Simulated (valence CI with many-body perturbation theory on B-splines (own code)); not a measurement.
## Run record, Rn14+

Calculated by relativistic CI+MBPT: four valence electrons over a frozen Dirac-Fock core [Xe] 4f14, radial functions for each j: 6 s, 6 p, 5 d, 5 f, 1 g, with the one-electron correlation potential Σ1 (screened to all orders), the two-electron term Σ2, the three-electron term Σ3, Breit, model QED; selected single and double excitations, second order for the rest, scaled by the run's own slope (own B-spline code, finite nucleus).

Command, and the settings that its task file holds:

```sh
python run_cv.py task.json out
```

```
atom Rn  Z=86  mass_number=222  rms_radius_fm=5.6915
core [Xe] 4f14
valence 5d4
avg = 1
basis = S
breit = 1
cap = 10000
capref = 1200
cscale = 1.1
de = 0.0
dress = 0
eps = 2e-08
extrap = 1
h = 0.27
hh = 1
l2 = 3
lcore = 6
maxit = 60
n2 = 5
natural = 1
nlev = 20
nno = [3, 3, 3, 3, 1]
nroot = 26
nsp = [3, 3, 2, 2, 0]
pt2 = 1
qed = 1
rpa = 1
s1 = 1
s2 = 1
s3 = 1
screen = 1
tol = 2e-05
whole = 1
```

It took 45 s on 1 thread of Intel(R) Xeon(R) 6975P-C (Granite Rapids) (shared host).

Log. The first blocks belong to the next ion, which gives the ionisation energy. Fields: 2J, parity (1 odd), roots, reference size, generating configurations, candidates as configurations/state functions, variational space P, stored matrix elements, Davidson steps; e2 is the range of second-order energies in hartree. The first line gives the box (bohr), its intervals, the orbitals and the steps of their self-consistent field. Window is the range of levels sought, series limit the energy at which the first omitted orbital would enter, core excitation an estimate of the first excitation out of the core, left out the lowest levels not solved, and shifts from estimates the range by which levels moved from their first estimate, all in cm⁻¹.

```
rmax 12.0 intervals 62 orbitals 40 references ['5d4', '5d3 6s', '5d3 5f', '5d3 6p'] scf 6 t 1.4
2J=3 par=0 roots 2 ref 28 generators 5 cand 1176/2782 P 421/1000 nnz 0 it 0
2J=3 par=0 roots 2 ref 28 generators 11 cand 2007/4748 P 751/1834 nnz 0 it 5
   second order: generators 25 cand 3293/7356 e2 -0.00001 -0.00001
2J=5 par=0 roots 2 ref 30 generators 3 cand 801/2237 P 330/999 nnz 0 it 0
2J=5 par=0 roots 2 ref 30 generators 10 cand 2140/5779 P 721/2120 nnz 0 it 5
   second order: generators 19 cand 2760/7357 e2 -0.00001 -0.00000
reference levels 556, estimated 32, window 120012 1/cm; series limit 1336097, core excitation 606084
2J=0 par=0 roots 3 ref 17 generators 8 cand 2689/6239 P 1112/2094 nnz 0 it 4
2J=0 par=0 roots 3 ref 17 generators 13 cand 4128/9608 P 1453/3026 nnz 1.2e+06 it 4
   second order: generators 33 cand 9041/21123 e2 -0.00003 -0.00001
2J=2 par=0 roots 4 ref 36 generators 8 cand 3160/18964 P 728/3545 nnz 2.9e+06 it 4
2J=2 par=0 roots 4 ref 36 generators 13 cand 5139/32472 P 1273/6698 nnz 7.2e+06 it 5
   second order: generators 36 cand 9264/59618 e2 -0.00005 -0.00002
2J=4 par=0 roots 6 ref 51 generators 7 cand 2973/27061 P 543/3560 nnz 3e+06 it 5
2J=4 par=0 roots 6 ref 51 generators 15 cand 4530/40435 P 1389/9887 nnz 1.5e+07 it 8
   second order: generators 36 cand 8556/80543 e2 -0.00005 -0.00002
2J=8 par=0 roots 6 ref 42 generators 7 cand 3316/32422 P 505/3555 nnz 3.1e+06 it 4
2J=8 par=0 roots 6 ref 42 generators 15 cand 4529/47851 P 1295/9670 nnz 1.6e+07 it 7
   second order: generators 34 cand 8877/102364 e2 -0.00007 -0.00002
2J=6 par=0 roots 5 ref 49 generators 6 cand 2987/31013 P 465/3560 nnz 3.2e+06 it 4
2J=6 par=0 roots 5 ref 49 generators 14 cand 4564/47482 P 1195/9576 nnz 1.6e+07 it 7
   second order: generators 32 cand 8665/95370 e2 -0.00005 -0.00003
2J=10 par=0 roots 2 ref 25 generators 5 cand 2826/25589 P 525/3529 nnz 3.2e+06 it 4
2J=10 par=0 roots 2 ref 25 generators 9 cand 3724/34715 P 931/6368 nnz 8.3e+06 it 5
   second order: generators 21 cand 6826/71872 e2 -0.00004 -0.00004
2J=12 par=0 roots 2 ref 14 generators 4 cand 2508/19077 P 757/3489 nnz 3e+06 it 4
2J=12 par=0 roots 2 ref 14 generators 10 cand 3932/32379 P 949/4827 nnz 4.6e+06 it 4
   second order: generators 18 cand 6564/58567 e2 -0.00004 -0.00004
left out: unestimated 185740, estimated 152799, shifts from estimates -45 to 2
operators 4.8
```

The Davidson iterations converged. The settings are bad on purpose, so the numbers may not be properties of the ion.

No measured spectrum was set against this ion. As an estimate, terms of the open shell hold to 2 to 4 % of their energy, and close levels can change places. Only levels of the ground parity were solved; by the run's estimate the other parity begins above the list, which can be wrong where configurations are misplaced.

```
Valence energy                            : -48.70089 hartree
Ionisation energy                         : 294.4 eV
Reference configurations for the orbitals : 5d4, 5d3 6s, 5d3 5f, 5d3 6p
Radial orbitals                           : 40
Box radius                                : 12.02 bohr
Largest variational space                 : 9887
Lowest levels                             : (5d3/2^4) J=0 0.0, (5d3/2^3 5d5/2) J=1 24793, (5d3/2^3 5d5/2) J=2 38805, (5d3/2^3 5d5/2) J=4 43804, (5d3/2^3 5d5/2) J=3 45502, (5d3/2^2 5d5/2^2) J=0 65293, (5d3/2^2 5d5/2^2) J=4 [a] 68386, (5d3/2^2 5d5/2^2) J=2 [a] 72067, (5d3/2^2 5d5/2^2) J=3 [a] 72161, (5d3/2^2 5d5/2^2) J=5 78575, (5d3/2^2 5d5/2^2) J=1 81466, (5d3/2^2 5d5/2^2) J=6 83639, (5d3/2^2 5d5/2^2) J=4 [b] 89268, (5d3/2^2 5d5/2^2) J=3 [b] 90405 cm⁻¹
```

Levels are named by their leading jj configuration (3d3/2^4 stands for four electrons in 3d with j = 3/2), which in mixed levels can hold well under half, so a name can repeat and another be missing. Letters in brackets count levels of one name in rising energy.
